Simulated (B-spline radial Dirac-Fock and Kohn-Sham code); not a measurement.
Subshell cross sections of Am, photon energy 7240 eV

System: neutral americium, configuration [Rn] 5f7 7s2.

These are calculated numbers from a radial atomic solver; the model is independent-particle photoionisation in a Dirac-Hartree-Slater potential with a Latter tail, all multipoles, thresholds from Dirac-Fock ΔSCF. The asymmetry parameter β is from the dipole term alone. Kinetic energies are from the vacuum level. Open shells are spread statistically over j, without multiplet splitting.

```tsv
subshell	electrons	binding (eV)	kinetic (eV)	σ (kb)	β
M1 (3s)	2	6143.2	1096.8	8.67	1.70
M2 (3p1/2)	2	5752.5	1487.5	13.1	1.34
M3 (3p3/2)	4	4712.0	2528.0	30.8	1.46
M4 (3d3/2)	4	4102.2	3137.8	34.2	1.20
M5 (3d5/2)	6	3897.6	3342.4	44.6	1.23
N1 (4s)	2	1631.0	5609.0	3.04	1.77
N2 (4p1/2)	2	1452.5	5787.5	4.01	1.68
N3 (4p3/2)	4	1174.5	6065.5	8.18	1.72
N4 (4d3/2)	4	891.2	6348.8	6.84	1.42
N5 (4d5/2)	6	840.6	6399.4	8.90	1.32
N6 (4f5/2)	6	465.8	6774.2	1.96	0.96
N7 (4f7/2)	8	452.8	6787.2	2.37	0.92
O1 (5s)	2	376.0	6864.0	0.847	1.79
O2 (5p1/2)	2	303.1	6936.9	1.03	1.71
O3 (5p3/2)	4	236.0	7004.0	2.00	1.75
O4 (5d3/2)	4	126.7	7113.3	1.36	1.45
O5 (5d5/2)	6	116.6	7123.4	1.75	1.33
O6 (5f5/2)	3	5.48	7234.5	0.103	0.95
O7 (5f7/2)	4	4.30	7235.7	0.121	0.91
P1 (6s)	2	58.20	7181.8	0.173	1.79
P2 (6p1/2)	2	35.03	7205.0	0.177	1.72
P3 (6p3/2)	4	24.10	7215.9	0.303	1.76
Q1 (7s)	2	5.00	7235.0	0.0144	1.79
```

Branching ratios of the spin-orbit partners (statistical value in brackets): 3p 2.35 (2.00), 3d 1.30 (1.50), 4p 2.04 (2.00), 4d 1.30 (1.50), 4f 1.21 (1.33), 5p 1.95 (2.00), 5d 1.28 (1.50), 5f 1.17 (1.33), 6p 1.71 (2.00).

Run: 6.1 s of CPU time on 1 thread of Intel(R) Xeon(R) Platinum 8375C CPU @ 2.90GHz (shared host), peak memory 0.46 GiB.
